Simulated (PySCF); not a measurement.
C2H7BO2Si, SMILES C(/B(O)O)=C\[SiH3]. Atoms are numbered in the order given.

```xyz
13

Si     2.6188    -0.2002     0.4251
C      0.7510    -0.3260     0.4629
C     -0.0785     0.3006    -0.3913
B     -1.6475     0.1977    -0.3582
O     -2.3352    -0.5704     0.5347
O     -2.3491     0.9159    -1.2719
H      3.1355     0.3493     1.7175
H      3.0287     0.6960    -0.6968
H      3.2331    -1.5514     0.2349
H      0.3153    -0.9634     1.2505
H      0.3627     0.9356    -1.1716
H     -1.7631    -1.0489     1.1415
H     -3.2988     0.7866    -1.1693
```
Charge 0, spin multiplicity 1.

Geometry: PBE0-D3(BJ)/def2-SVP. The structure was generated by enumeration; whether it is a known compound was not checked. Other conformers were not sampled.

Computed with PBE0/def2-TZVP in PySCF.

ESP charges are fitted to the potential on shells at 1.4 to 2.0 van der Waals radii. Atomic charges (e):

| atom | IAO | ESP fit | Löwdin | meta-Löwdin |
|---|---|---|---|---|
| Si1 | 0.62 | 0.23 | 0.27 | 0.47 |
| C2 | -0.40 | -0.26 | -0.27 | -0.32 |
| C3 | -0.27 | -0.28 | -0.10 | -0.21 |
| B4 | 0.51 | 0.65 | -0.91 | 0.44 |
| O5 | -0.57 | -0.70 | 0.19 | -0.53 |
| O6 | -0.56 | -0.69 | 0.20 | -0.52 |
| H7 | -0.12 | -0.05 | -0.03 | -0.09 |
| H8 | -0.12 | -0.05 | -0.03 | -0.09 |
| H9 | -0.12 | -0.05 | -0.03 | -0.09 |
| H10 | 0.12 | 0.14 | 0.13 | 0.10 |
| H11 | 0.15 | 0.18 | 0.16 | 0.12 |
| H12 | 0.37 | 0.42 | 0.21 | 0.35 |
| H13 | 0.37 | 0.47 | 0.21 | 0.35 |

Computed Mayer and Wiberg (Löwdin basis) orders of the bonds:
| bond | Mayer | Wiberg |
|---|---|---|
| Si1–C2 | 1.00 | 1.17 |
| C2–C3 | 1.82 | 2.02 |
| C3–B4 | 1.00 | 1.16 |
| B4–O5 | 1.31 | 1.97 |
| B4–O6 | 1.34 | 1.99 |
| Si1–H7 | 0.95 | 0.95 |
| Si1–H8 | 0.95 | 0.95 |
| Si1–H9 | 0.95 | 0.95 |
| C2–H10 | 0.93 | 0.83 |
| C3–H11 | 0.94 | 0.80 |
| O5–H12 | 0.88 | 0.94 |
| O6–H13 | 0.87 | 0.94 |
